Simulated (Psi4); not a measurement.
Here is a job for Psi4.
```
memory 2 GB

molecule {
-1 2
  C     1.10860021   -0.01508195   -0.12797439
  N     0.44625517    1.13489611   -0.13199815
  C    -0.83601278    0.76774927    0.12797594
  N    -0.93232351   -0.66726295    0.22383552
  N     0.40632925   -1.13732239    0.03728586
  H     2.18355403   -0.05782841   -0.26050758
  H    -1.68976664    1.35226865   -0.19430976
  H    -1.57113837   -1.12261954   -0.44905469
}

set basis d-aug-cc-pvdz
set reference uhf

energy('scf')
print_variables()
```

### Question
Predict the nuclear repulsion energy from HF/d-aug-cc-pVDZ (Psi4).

### Answer
161.7827 Eh

### Question
Predict the total energy from HF/d-aug-cc-pVDZ.

### Answer
-240.7945 Eh

### Question
Predict the number of basis functions from HF/d-aug-cc-pVDZ.

### Answer
199

### Question
What <S^2> does HF/d-aug-cc-pVDZ give?

### Answer
0.750

A gas-phase anion may not be bound at this level; its values then depend on the basis.

These values belong to the state on which the SCF converged, which isn't shown to be the lowest.

### Question
Roughly what does it cost on one core?

### Answer
very roughly 14 core-seconds.
